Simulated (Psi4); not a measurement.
Cl2MoO2, singlet, at a GFN2-xTB geometry of the parent state (such geometries of metal compounds can be far from the true shape) (the multiplicity is a formal guess) (core potentials on Mo).

Psi4 was given this input:
```
memory 2 GB

molecule {
0 1
  Mo    0.48465740   -0.09009807    0.15996992
  O     1.58129813   -0.62530869   -0.94327488
  O     0.84317706    0.17459744    1.74351668
  Cl   -0.78512742    1.69131697   -0.71922732
  Cl   -1.55319094   -1.25662233   -0.05257686
}

set basis def2-svp

energy('scf')
print_variables()
```

Question: What does this run give for the total energy, nuclear repulsion energy, number of basis functions, dipole moment?

Answer: 
total energy: -1135.8795 Eh
nuclear repulsion energy: 326.3459 Eh
number of basis functions: 95
dipole moment: 1.04 D
